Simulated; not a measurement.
Reactions of CH₉GeN₃ (`[CH3][Ge]([NH2])([NH2])[NH2]`).

Computed with an electronic-structure code on PBE0-D4/def2-TZVP structures; ΔE is electronic, products minus reactants. CCSD(T)/CBS adds triple-zeta CCSD(T) − MP2 to the extrapolated MP2 energy (def2 sets, frozen cores). This one scheme is used for every species, atoms too. For atomizations the MP2-based limit and the directly extrapolated one differ by several kJ/mol either way, and by 10 to 25 for some Ge, Se and Sn compounds, so smaller differences from it don't rank the levels. Open shells (•) are unrestricted, without spin–orbit coupling. Spin–orbit coupling would lower the free atoms: a little for C; clearly for Ge. For Ge outer-core shells are correlated without core-valence functions, so the limit isn't a true one: a few kJ/mol of doubt a bond, and 10 to 20 or more in all where bonds break to atoms. Scalar relativity is left out up to krypton. One conformer a species, not always the lowest.

| reaction | HF/CBS(def2) (kJ/mol) |
| --- | --- |
| `[CH3][Ge]([NH2])([NH2])[NH2]` + H–F → `[NH2][Ge]([NH2])([NH2])[F]` + CH₄ | -129 |
| `[CH3][Ge]([NH2])([NH2])[NH2]` + H₂ → `[NH2][GeH]([NH2])[NH2]` + CH₄ | -51 |
| `[CH3][Ge]([NH2])([NH2])[NH2]` → CH₃NH₂ + `[NH2][Ge][NH2]` | 118 |
| `[CH3][Ge]([NH2])([NH2])[NH2]` + `CN[SiH2]O` → `CN(C)[SiH2]O` + `[NH2][GeH]([NH2])[NH2]` | 64 |
| `[CH3][Ge]([NH2])([NH2])[NH2]` → `[CH2]` (triplet) + `[NH2][GeH]([NH2])[NH2]` | 323 |
| `[CH3][Ge]([NH2])([NH2])[NH2]` → C• + Ge• + 9 H• + 3 N• | 3314 |
| `[CH3][Ge]([NH2])([NH2])[NH2]` + H₂ → `[CH3][GeH]([NH2])[NH2]` + NH₃ | -10 |
| `[CH3][Ge]([NH2])([NH2])[NH2]` + `N=CCl` → `C/N=C/Cl` + `[NH2][GeH]([NH2])[NH2]` | 49 |
| `[CH3][Ge]([NH2])([NH2])[NH2]` + NH₃ → `[NH2][Ge]([NH2])([NH2])[NH2]` + CH₄ | -42 |
| `[CH3][Ge]([NH2])([NH2])[NH2]` → `[CH3][Ge][NH2]` + `NN` | 290 |

**Question.** Give the CCSD(T)/CBS values in the same order. (Best estimate.)

**Answer.** The program gave: -94, -24, 139, 70, 479, 4867, 6, 62, -30, 303 kJ/mol.

Largest T1 diagnostic: 0.014, for `[CH3][Ge][NH2]`.

Wall-clock times of runs on species here (2 to 14 atoms): PBE0-D4/def2-TZVP relaxation (18 runs), 0.15 to 63 s each on 2 to 4 threads, plus one NVIDIA H100 GPU for one of the runs; PBE0-D4/def2-TZVP vibrational analysis (17 runs), 0.15 s to 5.4 min each on 2 to 4 threads, plus one NVIDIA H100 GPU for one of the runs. They ran on various AMD EPYC, Arm Neoverse and Intel Xeon processors (where recorded). Some hosts and some GPUs were shared, so the times are rough. The program was a development build.
